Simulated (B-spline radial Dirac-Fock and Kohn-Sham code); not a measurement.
# Magnetic form factor of the 5d shell of Md²⁶⁺

System: the Md²⁶⁺ ion, [Xe] 4f14 5d7.

The run's input, task.json:

```json
{"items": [{
  "Z": 101,
  "q": 26,
  "cfg": [[1, 0, 2], [2, 0, 2], [2, 1, 6], [3, 0, 2], [3, 1, 6], [3, 2, 10], [4, 0, 2], [4, 1, 6], [4, 2, 10], [4, 3, 14], [5, 0, 2], [5, 1, 6], [5, 2, 7]],
  "A": 258,
  "rrms": 5.8921,
  "do": ["scatter"],
  "s": [0.0, 0.05, 0.1, 0.15, 0.2, 0.25, 0.3, 0.35, 0.4, 0.45, 0.5, 0.6, 0.7, 0.8, 0.9, 1.0, 1.1, 1.2, 1.4, 1.6, 1.8, 2.0, 2.5, 3.0, 3.5, 4.0, 5.0, 6.0],
  "pz": [0, 0.1, 0.2, 0.3, 0.4, 0.5, 0.6, 0.8, 1.0, 1.2, 1.4, 1.6, 1.8, 2.0, 2.5, 3.0, 4.0, 5.0, 7.0, 10.0, 15.0, 20.0, 30.0, 40.0, 60.0, 100.0],
  "hv_scatter": [1000, 2000, 8047.8, 10000, 17479.3, 20000, 30000, 1000000]
}]}
```

Launch: `python xray_run.py task.json out`

The computed values come from an atomic code on a B-spline grid: Dirac-Fock orbitals of the configuration average with a finite nucleus. ⟨j_K⟩ is the integral of the 5d radial density with the spherical Bessel function j_K(4πsr), s = sin θ/λ.

```csv
s (Å⁻¹),⟨j0⟩,⟨j2⟩,⟨j4⟩
0,1.0000,0.0000,0.0000
0.05,0.9912,0.0035,0.0000
0.1,0.9652,0.0138,0.0001
0.15,0.9230,0.0303,0.0003
0.2,0.8666,0.0520,0.0010
0.25,0.7983,0.0775,0.0023
0.3,0.7209,0.1052,0.0046
0.35,0.6373,0.1337,0.0081
0.4,0.5507,0.1613,0.0129
0.45,0.4641,0.1865,0.0193
0.5,0.3800,0.2081,0.0272
0.6,0.2288,0.2369,0.0469
0.7,0.1101,0.2437,0.0701
0.8,0.0291,0.2292,0.0936
0.9,-0.0160,0.1983,0.1140
1,-0.0317,0.1575,0.1283
1.1,-0.0270,0.1139,0.1349
1.2,-0.0106,0.0731,0.1333
1.4,0.0292,0.0142,0.1097
1.6,0.0528,-0.0094,0.0720
```

Radial moments of the shell: ⟨r²⟩ = 0.4798, ⟨r⁴⟩ = 0.3213, ⟨r⁶⟩ = 0.2756 in powers of bohr.
